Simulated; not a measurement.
input.yaml

```yaml
crystal:
  periodic: [false, false, false]
  atoms:
    - { symbol: Si, position_ang: [-0.296059, -0.269125, -0.020734] }
    - { symbol: O, position_ang: [-0.303645, -0.917767, 1.562157] }
    - { symbol: Si, position_ang: [-0.955001, 0.131033, 2.766775] }
    - { symbol: H, position_ang: [-2.380547, 0.398061, 2.563409] }
    - { symbol: H, position_ang: [-0.793015, -0.585518, 4.026792] }
    - { symbol: H, position_ang: [-0.253017, 1.412374, 2.855259] }
    - { symbol: O, position_ang: [1.278014, 0.099848, -0.54726] }
    - { symbol: Si, position_ang: [2.400844, -1.203237, -0.41193] }
    - { symbol: H, position_ang: [1.966866, -2.396772, -1.142991] }
    - { symbol: H, position_ang: [3.645531, -0.71394, -0.991155] }
    - { symbol: H, position_ang: [2.639632, -1.592914, 0.980251] }
    - { symbol: O, position_ang: [-1.147833, 1.204759, -0.069433] }
    - { symbol: Si, position_ang: [-2.579354, 1.162496, -1.032161] }
    - { symbol: H, position_ang: [-3.546209, 0.165361, -0.566086] }
    - { symbol: H, position_ang: [-3.171242, 2.486542, -0.882067] }
    - { symbol: H, position_ang: [-2.313238, 0.920527, -2.451059] }
    - { symbol: O, position_ang: [-1.033582, -1.428756, -1.036187] }
    - { symbol: Si, position_ang: [-1.664195, -2.79855, -0.194936] }
    - { symbol: H, position_ang: [-0.62928, -3.600205, 0.4602] }
    - { symbol: H, position_ang: [-2.683604, -2.448767, 0.796936] }
    - { symbol: H, position_ang: [-2.291667, -3.610849, -1.231781] }
basis:
  gaussian: { orbitals: STO-3G }
hamiltonian:
  xc: revpbe
  dispersion: d4
md:
  timestep: 0.25
  n_steps: 66
  ensemble: nvt_langevin
  temperature: 400.0
  initial_velocities: maxwell_boltzmann
  seed: 93186
  friction: 0.02
  masses: [{ species: H, mass: 2.014 }]
```

Run as:

```bash
$ dft run input.yaml --threads 1 --pin off --max-ram 2048MiB --backend cpu --events-out ev --progress --plain --runs-dir out
```

Hardware: 1 thread of Arm Neoverse V2, on a shared host.

Roughly how long does this run take, and how much memory?

10 min, with a peak of 0.16 GiB, for 67 ionic steps.
